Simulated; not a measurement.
The numbers below are computed, except where a source is named.
Removal energies from the radium ion Ra6+, [Hg] 6p2, by Delta-SCF beside the eigenvalue of the level emptied. Code: a radial shooting solver on a logarithmic mesh with Libxc functionals. Model: non-relativistic Kohn-Sham, PBE, spin-polarised, spherical densities, point nucleus. Open shells are filled with parallel spins first.

| removed from | final configuration | Delta-SCF (eV) | -eigenvalue (eV) |
|---|---|---|---|
| 6p | [Hg] 6p1 | 77.946 | 72.309 |
| 6s | [Xe] 4f14 5d10 6s1 6p2 | 89.435 | 83.452 |
| 5d | [Xe] 4f14 5d9 6s2 6p2 | 148.48 | 138.52 |
| 5p | [Kr] 4d10 4f14 5s2 5p5 5d10 6s2 6p2 | 224.25 | 213.38 |

Run times: 5 timed runs behind this took 0.17 to 0.24 s of wall time each (median 0.18 s), on one thread (processor not recorded).
